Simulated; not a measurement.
Input:

Input:
```yaml
crystal:
  periodic: [false, false, false]
  atoms:
    - {symbol: Zn, position_ang: [-0.12871310, 0.67577592, 0.86549313]}
    - {symbol: I, position_ang: [-0.14610023, 1.53487011, -1.90562064]}
    - {symbol: I, position_ang: [0.25032243, -2.19139922, 1.09402551]}
basis:
  gaussian:
    orbitals: def2-TZVP
hamiltonian:
  xc: b3lyp
  dispersion: d3bj
total_charge: -1
magnetization: {spin_polarized: true, initial_magnetization: 1}
relax: {f_tol: 0.002, max_steps: 150}
```

Problem. What final total energy does it print?

Solution. -2375.23336 Eh (B3LYP-D3(BJ)/def2-TZVP). The basis has 148 functions.

The spin state was set by rule; other spins were not relaxed.
